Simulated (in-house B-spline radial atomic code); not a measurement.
Orbital energies and mean radii along the 90-electron series, configuration 1s2 2s2 2p6 3s2 3p6 3d10 4s2 4p6 4d10 4f14 5s2 5p6 5d10 5f5/2(4) 6s2 6p6. The effective charge is n√(-2ε), a non-relativistic measure. Computed with a radial B-spline atomic code at the basis-set limit: Dirac-Hartree-Fock, jj configuration that fills j = l - 1/2 first, finite nuclei.

For ions that NIST doesn't list, the configuration is carried over from the isoelectronic series.

```
  ion    Z  energy of 5d5/2 (Eh)  mean radius of 5d5/2 (bohr)  energy of 6s1/2 (Eh)  mean radius of 6s1/2 (bohr)  energy of 6p3/2 (Eh)  mean radius of 6p3/2 (bohr)  effective charge of 5d5/2
Fl24+  114               -32.793                      0.55268                -25.68                      0.78938               -20.327                      0.92966                     40.493
Mc25+  115               -34.603                      0.54334               -27.243                      0.77197               -21.568                      0.91041                     41.595
Lv26+  116               -36.453                      0.53431               -28.853                      0.75521               -22.842                      0.89201                     42.693
Ts27+  117               -38.346                       0.5256               -30.512                      0.73903               -24.146                       0.8744                     43.787
Og28+  118               -40.279                      0.51718                -32.22                       0.7234               -25.482                      0.85752                     44.877
```

Task: How does the screening of 5d5/2 change?

Result: Z less the effective charge goes from 73.51 at Z = 114 to 73.12 at Z = 118.

Timing: 5 timed runs behind this took 0.95 to 1.4 s of wall time each (median 1.2 s), on one thread (processor not recorded).
